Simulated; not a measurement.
The numbers below are computed, except where a source is named.
All-electron atom: F3+ in [He] 2s2 2p2. Code: a radial shooting solver on a logarithmic mesh with Libxc functionals. Model: non-relativistic Kohn-Sham, LDA (Slater exchange, Perdew-Wang correlation), spin-polarised, spherical densities, point nucleus; open shells are filled with parallel spins first.

Radial electron density D(r) = 4 pi r^2 rho(r):

| r (bohr) | D(r) (e/bohr) | spin D(r) |
|---|---|---|
| 0.01397 | 0.8616 | -0.000259 |
| 0.01761 | 1.283 | -0.000336 |
| 0.02221 | 1.879 | -0.000371 |
| 0.02801 | 2.694 | -0.000236 |
| 0.03533 | 3.758 | 0.000387 |
| 0.04455 | 5.069 | 0.00223 |
| 0.05618 | 6.552 | 0.00692 |
| 0.07029 | 7.982 | 0.0173 |
| 0.08864 | 9.177 | 0.0403 |
| 0.1118 | 9.720 | 0.0876 |
| 0.141 | 9.311 | 0.179 |
| 0.1778 | 7.925 | 0.342 |
| 0.2242 | 5.974 | 0.609 |
| 0.2828 | 4.239 | 1.00 |
| 0.3538 | 3.456 | 1.48 |
| 0.4461 | 3.713 | 1.98 |
| 0.5626 | 4.443 | 2.30 |
| 0.7096 | 4.687 | 2.24 |
| 0.8948 | 3.920 | 1.77 |
| 1.128 | 2.463 | 1.08 |
| 1.423 | 1.103 | 0.484 |
| 1.78 | 0.3453 | 0.155 |
| 2.245 | 0.06375 | 0.0303 |
| 2.832 | 0.006434 | 0.00333 |
| 3.571 | 0.0003099 | 0.000180 |

D(r) has 2 maxima, at r = 0.115, 0.671 bohr, and minima at 0.371 bohr, inside which lie 2.18 electrons.

The run behind this took 0.11 s (wall time) on one thread (processor not recorded).
